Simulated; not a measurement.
System: SrF₂, charge 1, doublet. SrF2+ (parent SMILES [Sr]([F])[F], doublet).
B3LYP-D3(BJ)/def2-TZVP minimum from the program:
```xyz
3

Sr    -0.1196    -0.4242    -0.4577
F      0.1221     1.6411     0.3094
F      0.3827     0.1500     1.6232
```
Charge +1, spin multiplicity 2.

Total energies in def2-TZVPP, 15 correlated electrons, 6 frozen orbitals. Open shells are spin-unrestricted; no spin-orbit coupling. Cores are frozen in correlated methods (noble-gas shells, and filled d and f shells in the p block). Past Kr the def2 sets carry scalar-relativistic core potentials. The UHF reference of F2Sr+ (parent SMILES [F][Sr][F], doublet) is spin-contaminated (<S^2> up to 0.05 over the pure value in the sets run). The determinant of F2Sr+ (parent SMILES [F][Sr][F], doublet) is a saddle point of the SCF energy; a lower one exists, which strains HF and MP2. The spin of F2Sr+ (parent SMILES [F][Sr][F], doublet) was assumed, and the state is the lowest found for it at the CCSD level, though not at the HF level.

| method | program | energy (Eh) | minus CCSDT(Q) (mEh) |
|---|---|---|---|
| HF | unnamed code | -229.10579 | 536.70 |
| MP2 | unnamed code | -229.61879 | 23.70 |
| CCSD | unnamed code | -229.62544 | 17.05 |
| CCSD(T) | unnamed code | -229.64046 | 2.03 |
| CCSDT(Q) | unnamed code | -229.64248 | 0.00 |

Rough core times of the program's runs on a shared machine: CCSD(T) 3 min, CCSDT(Q) 40 min.
